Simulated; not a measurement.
Nudged elastic band run: BClF$_{2}$H$_{2}$O

Input file:

```yaml
crystal:
  periodic: [false, false, false]
  atoms:
    - { symbol: B, position_ang: [0.083776, 0.000969, 0.070023] }
    - { symbol: F, position_ang: [-0.013793, 0.587978, 1.265143] }
    - { symbol: Cl, position_ang: [1.566592, 0.37226, -0.883024] }
    - { symbol: F, position_ang: [-1.051583, -0.121359, -0.621444] }
    - { symbol: O, position_ang: [0.283388, -1.678665, 0.586964] }
    - { symbol: H, position_ang: [-0.427061, -2.228414, 0.275842] }
    - { symbol: H, position_ang: [0.340581, -1.75587, 1.532697] }
basis:
  gaussian: { orbitals: def2-SVP }
hamiltonian:
  xc: hf
neb:
  order_check: false
  images: 9
  f_tol: 0.05
  max_iterations: 60
  final_atoms:
    - { symbol: B, position_ang: [-0.01423407, -0.45089199, -0.80641712] }
    - { symbol: F, position_ang: [0.82946269, -0.82020306, 2.97749734] }
    - { symbol: Cl, position_ang: [1.18185065, 0.81879494, -0.96648642] }
    - { symbol: F, position_ang: [-0.71523728, -0.8204554, -1.84846848] }
    - { symbol: O, position_ang: [-0.21091433, -1.04237703, 0.38080687] }
    - { symbol: H, position_ang: [-0.87493533, -1.71951642, 0.38386297] }
    - { symbol: H, position_ang: [0.58590767, -0.78845204, 2.10540584] }
  initial_path:
    images:
      - { positions_ang: [[0.083776, 0.000969, 0.070023], [-0.013793, 0.587978, 1.265143], [1.566592, 0.37226, -0.883024], [-1.051583, -0.121359, -0.621444], [0.283388, -1.678665, 0.586964], [-0.427061, -2.228414, 0.275842], [0.340581, -1.75587, 1.532697]] }
      - { positions_ang: [[0.06442251, 0.00021874, 0.05578144], [-0.01245229, 0.47061574, 1.34587442], [1.57212801, 0.30236598, -0.893806], [-1.07291576, -0.10189737, -0.62857379], [0.30188105, -1.65842523, 0.5776451], [-0.39108161, -2.23185242, 0.24258308], [0.31991809, -1.60412643, 1.52669675]] }
      - { positions_ang: [[0.04506901, -0.00053152, 0.04153988], [-0.01111158, 0.35325349, 1.42660585], [1.57766403, 0.23247196, -0.90458801], [-1.09424852, -0.08243575, -0.63570357], [0.32037409, -1.63818546, 0.5683262], [-0.35510222, -2.23529085, 0.20932415], [0.29925518, -1.45238286, 1.52069649]] }
      - { positions_ang: [[0.02571552, -0.00128178, 0.02729833], [-0.00977087, 0.23589123, 1.50733727], [1.58320004, 0.16257794, -0.91537001], [-1.11558128, -0.06297412, -0.64283336], [0.33886714, -1.6179457, 0.5590073], [-0.31912284, -2.23872927, 0.17606523], [0.27859227, -1.3006393, 1.51469624]] }
      - { positions_ang: [[0.00636203, -0.00203204, 0.01305677], [-0.00843015, 0.11852897, 1.58806869], [1.58873606, 0.09268392, -0.92615202], [-1.13691404, -0.04351249, -0.64996314], [0.35736019, -1.59770593, 0.5496884], [-0.28314345, -2.2421677, 0.14280631], [0.25792936, -1.14889573, 1.50869599]] }
      - { positions_ang: [[-0.01299146, -0.00278231, -0.00118479], [-0.00708944, 0.00116672, 1.66880011], [1.59427207, 0.02278989, -0.93693402], [-1.15824679, -0.02405087, -0.65709293], [0.37585323, -1.57746616, 0.54036951], [-0.24716406, -2.24560612, 0.10954738], [0.23726645, -0.99715216, 1.50269573]] }
      - { positions_ang: [[-0.01323999, -0.09240424, -0.16223125], [0.16022098, -0.16310724, 1.93053956], [1.51178779, 0.1819909, -0.9428445], [-1.06964489, -0.18333177, -0.89536804], [0.25849972, -1.47044833, 0.50845698], [-0.37271831, -2.14038818, 0.1644105], [0.3069947, -0.95541213, 1.62323775]] }
      - { positions_ang: [[-0.01348851, -0.18202618, -0.32327772], [0.32753141, -0.32738119, 2.192279], [1.4293035, 0.34119191, -0.94875498], [-0.98104299, -0.34261268, -1.13364315], [0.14114621, -1.36343051, 0.47654445], [-0.49827257, -2.03517024, 0.21927362], [0.37672294, -0.91367211, 1.74377978]] }
      - { positions_ang: [[-0.01373703, -0.27164812, -0.48432419], [0.49484184, -0.49165515, 2.45401845], [1.34681922, 0.50039292, -0.95466546], [-0.89244109, -0.50189359, -1.37191826], [0.0237927, -1.25641268, 0.44463192], [-0.62382682, -1.9299523, 0.27413674], [0.44645118, -0.87193209, 1.8643218]] }
      - { positions_ang: [[-0.01398555, -0.36127005, -0.64537065], [0.66215226, -0.6559291, 2.71575789], [1.26433494, 0.65959393, -0.96057594], [-0.80383918, -0.6611745, -1.61019337], [-0.09356082, -1.14939486, 0.4127194], [-0.74938108, -1.82473436, 0.32899985], [0.51617943, -0.83019206, 1.98486382]] }
      - { positions_ang: [[-0.01423407, -0.45089199, -0.80641712], [0.82946269, -0.82020306, 2.97749734], [1.18185065, 0.81879494, -0.96648642], [-0.71523728, -0.8204554, -1.84846848], [-0.21091433, -1.04237703, 0.38080687], [-0.87493533, -1.71951642, 0.38386297], [0.58590767, -0.78845204, 2.10540584]] }
```

Run as:

```bash
$ dft run input.yaml --threads 1 --pin off --max-ram 2048MiB --backend cpu --events-out ev --progress --plain --runs-dir out
```

Output, in part (warnings, iteration lines, the closing report on the highest movable image, with atoms numbered from 0):

```
NEB end point (image 0): max|allowed force component| = 8.025e-3 eV/Å (the criterion of neb.relax_end_points is 1.000e-2)
NEB end point (image 10): max|allowed force component| = 9.318e-3 eV/Å (the criterion of neb.relax_end_points is 1.000e-2)
NEB iter   1: max|band force component| = 2.619e1 eV/Å  barrier→ = 4.3279 eV  barrier← = 4.0881 eV  Δτ_max = 0.1976 Å  (389 SCF iters)
NEB iter   2: max|band force component| = 4.190e0 eV/Å  barrier→ = 2.3476 eV  barrier← = 2.1079 eV  Δτ_max = 0.2000 Å  (346 SCF iters)
NEB iter   3: max|band force component| = 2.724e0 eV/Å  barrier→ = 1.8506 eV  barrier← = 1.6108 eV  Δτ_max = 0.1993 Å  (311 SCF iters)
NEB iter   4: max|band force component| = 5.327e0 eV/Å  barrier→ = 2.2912 eV  barrier← = 2.0514 eV  Δτ_max = 0.1007 Å  (330 SCF iters)
NEB iter   5: max|band force component| = 2.551e0 eV/Å  barrier→ = 2.0026 eV  barrier← = 1.7628 eV  Δτ_max = 0.2000 Å  (318 SCF iters)
NEB iter   6: max|band force component| = 8.429e0 eV/Å  barrier→ = 2.0384 eV  barrier← = 1.7986 eV  Δτ_max = 0.0995 Å  (318 SCF iters)
NEB iter   7: max|band force component| = 2.515e0 eV/Å  barrier→ = 1.7689 eV  barrier← = 1.5291 eV  Δτ_max = 0.1726 Å  (318 SCF iters)
NEB iter   8: max|band force component| = 4.927e0 eV/Å  barrier→ = 1.4980 eV  barrier← = 1.2582 eV  Δτ_max = 0.0886 Å  (312 SCF iters)
NEB iter   9: max|band force component| = 1.466e0 eV/Å  barrier→ = 1.3718 eV  barrier← = 1.1320 eV  Δτ_max = 0.1803 Å  (312 SCF iters)
NEB iter  10: max|band force component| = 2.553e0 eV/Å  barrier→ = 1.4656 eV  barrier← = 1.2258 eV  Δτ_max = 0.0897 Å  (326 SCF iters)
NEB iter  11: max|band force component| = 6.859e-1 eV/Å  barrier→ = 1.4555 eV  barrier← = 1.2157 eV  Δτ_max = 0.1753 Å  (320 SCF iters)
NEB iter  12: max|band force component| = 1.158e0 eV/Å  barrier→ = 1.4492 eV  barrier← = 1.2095 eV  Δτ_max = 0.0847 Å  (318 SCF iters)
NEB iter  13: max|band force component| = 1.386e0 eV/Å  barrier→ = 1.4422 eV  barrier← = 1.2024 eV  CI = image 2  Δτ_max = 0.0897 Å  (301 SCF iters)
NEB iter  14: max|band force component| = 6.246e-1 eV/Å  barrier→ = 1.5920 eV  barrier← = 1.3523 eV  CI = image 2  Δτ_max = 0.0720 Å  (301 SCF iters)
NEB iter  15: max|band force component| = 4.578e-1 eV/Å  barrier→ = 1.5866 eV  barrier← = 1.3468 eV  CI = image 2  Δτ_max = 0.0413 Å  (287 SCF iters)
NEB iter  16: max|band force component| = 2.010e-1 eV/Å  barrier→ = 1.5809 eV  barrier← = 1.3411 eV  CI = image 2  Δτ_max = 0.0347 Å  (293 SCF iters)
NEB iter  17: max|band force component| = 7.058e-2 eV/Å  barrier→ = 1.5796 eV  barrier← = 1.3399 eV  CI = image 2  Δτ_max = 0.0170 Å  (294 SCF iters)
NEB iter  18: max|band force component| = 2.879e-2 eV/Å  barrier→ = 1.5795 eV  barrier← = 1.3397 eV  CI = image 2  Δτ_max = 0.0000 Å  (749 SCF iters)
Total energy: -20648.74176123 eV, -758.8272635054 hartree
Atom 0 at     0.128987    -0.313707    -0.051523 Å, force    -0.006190    -0.001182     0.026771 eV/Å
Atom 1 at     0.094851     0.136374     1.500571 Å, force     0.001527    -0.012847    -0.018352 eV/Å
Atom 2 at     1.546033     0.401463    -0.861414 Å, force     0.006026     0.002999    -0.005462 eV/Å
Atom 3 at    -1.070076    -0.092925    -0.568467 Å, force     0.000423     0.000524    -0.002307 eV/Å
Atom 4 at     0.296692    -1.686257     0.479098 Å, force     0.003719     0.012436     0.001008 eV/Å
Atom 5 at    -0.397290    -2.289973     0.246684 Å, force    -0.005799    -0.008983    -0.003849 eV/Å
Atom 6 at     0.182704    -0.978076     1.481253 Å, force     0.000294     0.007055     0.002192 eV/Å
Dipole moment:    -0.256366    -0.670287     0.271076 e Å
```

It converged. Neighbouring images differ by up to 1.3 eV, so the band resolves the path poorly. A vibrational analysis at the climbing image gives one clearly imaginary mode, 1606i cm⁻¹: a first-order saddle point. The orbitals stay closed-shell, which can raise the energy where a bond breaks towards radicals; this wasn't checked here.

Final band (atoms are numbered from 1 in the order of the input):

| image | path coordinate (Å) | energy (kJ/mol) | B1–F2 (Å) | O5–H7 (Å) | F2–H7 (Å) |
| --- | --- | --- | --- | --- | --- |
| 0 | 0.00 | 0.0 | 1.34 | 0.95 | 2.39 |
| 1 | 0.52 | 31.7 | 1.38 | 0.97 | 1.73 |
| 2 | 1.05 | 152.4 | 1.62 | 1.23 | 1.12 |
| 3 | 1.51 | 78.8 | 2.04 | 1.65 | 0.93 |
| 4 | 1.96 | 38.2 | 2.49 | 2.01 | 0.91 |
| 5 | 2.42 | 29.3 | 2.85 | 2.21 | 0.90 |
| 6 | 2.88 | 27.5 | 3.15 | 2.09 | 0.90 |
| 7 | 3.34 | 26.1 | 3.41 | 1.98 | 0.91 |
| 8 | 3.80 | 24.8 | 3.64 | 1.93 | 0.91 |
| 9 | 4.25 | 23.6 | 3.81 | 1.91 | 0.91 |
| 10 | 4.71 | 23.1 | 3.89 | 1.92 | 0.91 |

The run took 2.9 min on 1 thread of Arm Neoverse V2 (shared host), peak memory 0.15 GiB.
